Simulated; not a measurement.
All-electron atom: Cm24+ in [Xe] 4f14 5d4.

Calculated with a radial shooting solver on a logarithmic mesh with Libxc functionals: scalar-relativistic Kohn-Sham, PBEsol, spin-polarised, spherical densities, finite nucleus; open shells are filled with parallel spins first (spin-orbit coupling, left out, can overturn this in heavy ions); Fermi nuclear charge, rms radius 5.8153 fm.

Energy parts (eV):
total: -842928.83
kinetic: 1009645.82
electron-nucleus: -2107174.01
Hartree: 267634.36
exchange-correlation: -13035.00

Orbitals (lengths in bohr, moments of r in powers of bohr; <r^-3> diverges for s and p1/2):
orbital  occ.  eigenvalue (eV)       <r^4>  <r^-3>
1s up       1        -129257.4   1.559e-07       -
1s down     1        -129257.4   1.559e-07       -
2s up       1        -25057.68  0.00002088       -
2s down     1        -25056.45  0.00002088       -
2p up       3        -20618.44  0.00001985   57030
2p down     3        -20617.36  0.00001984   57030
3s up       1        -6851.647   0.0007330       -
3s down     1        -6851.049   0.0007328       -
3p up       3        -5630.850   0.0009018   14090
3p down     3        -5630.210   0.0009016   14090
3d up       5        -4638.539   0.0006990    1505
3d down     5        -4637.576   0.0006990    1505
4s up       1        -2211.997     0.01429       -
4s down     1        -2210.857     0.01428       -
4p up       3        -1811.680     0.02010    3829
4p down     3        -1810.581     0.02006    3828
4d up       5        -1433.009     0.02451   377.9
4d down     5        -1431.701     0.02441   378.0
4f up       7        -1041.923     0.02502   86.91
4f down     7        -1040.545     0.02479   87.05
5s up       1        -916.1471      0.2065       -
5s down     1        -910.5221      0.2049       -
5p up       3        -779.5047      0.3051    1100
5p down     3        -773.0680      0.3040    1109
5d up       4        -638.5730      0.4490   103.1
5d down     0        -631.8452      0.4505   103.5

The highest occupied level is 5d up at -638.57 eV. The electron density at the nucleus is 9.635e+06 e/bohr^3 (large components only). The density falls to 0.001 e/bohr^3 at r = 1.61 bohr.

Run time: the calculation behind this needed 0.28 s of wall time on one thread (processor not recorded).
